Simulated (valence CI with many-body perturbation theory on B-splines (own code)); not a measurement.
# E1 line list for Og IV

Method: configuration interaction combined with many-body perturbation theory (CI+MBPT): five valence electrons over a frozen Dirac-Fock core [Rn] 5f14 6d10, a basis of 9 s, 9 p, 8 d, 6 f, 3 g, 1 h functions for each j, with the one-electron correlation potential Σ1, the two-electron term Σ2, the three-electron term Σ3, Breit, model QED; selected CI, second order for the rest, scaled by the run's own slope (own B-spline code, finite nucleus).

No measured levels were compared; by estimate levels hold to about 250 cm⁻¹ or 0.2 % of their energy and the worst to 1 %, as in measured heavy ions of charge 2 to 7. Core correlation moves these levels by up to 8600 cm⁻¹, and in measured spectra 5 to 20 % of such shifts remained as error; rates that hang on mixing are uncertain with them. The list stops below the first excitations out of the core. The start configuration was taken from a lighter ion of the sequence.

Lines 1 to 15 of 15 in falling wavelength, among levels below 134808 cm⁻¹, chosen from the strongest by gf and those to the six lowest levels. Wavelengths and rates use the calculated energies, so an error of 300 cm⁻¹ moves a line at 39600 Å by 12 % and its rate by three times that or more. Electric multipoles are in the length gauge, E1 and E2 with the static RPA response of the core. Weak lines are less certain than strong ones. Lines between different terms over intervals too small for the method are left out, as are lines whose strength nearly cancels. The highest levels of a list are the least certain.

Levels are named by their leading jj configuration (3d3/2^4 stands for four electrons in 3d with j = 3/2), which in mixed levels can hold well under half, so a name can repeat and another be missing.

| λ vac (Å) | Upper | Lower | A (s⁻¹) | S (a.u.) with core polarisation | S without |
| --- | --- | --- | --- | --- | --- |
| 39600 | (7s^2 7p1/2^2 7d3/2) J=3/2 | (7s^2 7p1/2 7p3/2^2) J=5/2 | 2.44e+03 | 2.99e-01 | 3.29e-01 |
| 15930 | (7s^2 7p1/2 7p3/2^2) J=1/2 | (7s^2 7p1/2^2 7d3/2) J=3/2 | 8.05e+04 | 3.21e-01 | 3.50e-01 |
| 14420 | (7s^2 7p1/2 7p3/2^2) J=3/2 | (7s^2 7p1/2^2 8s) J=1/2 | 1.74e+03 | 1.03e-02 | 1.14e-02 |
| 12790 | (7s^2 7p1/2^2 7d3/2) J=3/2 | (7s^2 7p1/2 7p3/2^2) J=3/2 | 3.06e+02 | 1.26e-03 | 1.05e-03 |
| 9169 | (7s^2 7p1/2^2 7d5/2) J=5/2 | (7s^2 7p1/2 7p3/2^2) J=5/2 | 7.70e+03 | 1.76e-02 | 1.66e-02 |
| 6927 | (7s^2 7p1/2^2 8p1/2) J=1/2 | (7s^2 7p1/2^2 7d3/2) J=3/2 | 3.63e+07 | 1.19e+01 | 1.26e+01 |
| 6790 | (6f5/2 7s^2 7p1/2^2) J=5/2 | (7s^2 7p1/2^2 7d5/2) J=5/2 | 1.16e+06 | 1.07e+00 | 1.22e+00 |
| 6172 | (7s^2 7p1/2^2 7d5/2) J=5/2 | (7s^2 7p1/2 7p3/2^2) J=3/2 | 1.64e+04 | 1.14e-02 | 1.41e-02 |
| 5322 | (6f7/2 7s^2 7p1/2^2) J=7/2 | (7s^2 7p1/2^2 7d5/2) J=5/2 | 4.02e+07 | 2.39e+01 | 2.70e+01 |
| 4754 | (7s^2 7p1/2 7p3/2^2) J=1/2 | (7s^2 7p1/2^2 8s) J=1/2 | 1.74e+06 | 1.84e-01 | 1.97e-01 |
| 4327 | (6f5/2 7s^2 7p1/2^2) J=5/2 | (7s^2 7p1/2^2 7d3/2) J=3/2 | 6.21e+07 | 1.49e+01 | 1.72e+01 |
| 3426 | (7s^2 7p1/2^2 8p1/2) J=1/2 | (7s^2 7p1/2^2 8s) J=1/2 | 2.07e+08 | 8.23e+00 | 8.97e+00 |
| 1183 | (7s^2 7p1/2^2 8s) J=1/2 | (7s^2 7p1/2^2 7p3/2) J=3/2 | 2.58e+09 | 4.21e+00 | 4.60e+00 |
| 1007 | (7s^2 7p1/2^2 7d3/2) J=3/2 | (7s^2 7p1/2^2 7p3/2) J=3/2 | 5.38e+08 | 1.08e+00 | 1.34e+00 |
| 928.5 | (7s^2 7p1/2^2 7d5/2) J=5/2 | (7s^2 7p1/2^2 7p3/2) J=3/2 | 4.18e+09 | 9.91e+00 | 1.21e+01 |

The run behind this took 3.8 min (wall time) on one thread of Intel Xeon at 2.3 GHz. The host was shared, so the time is rough.
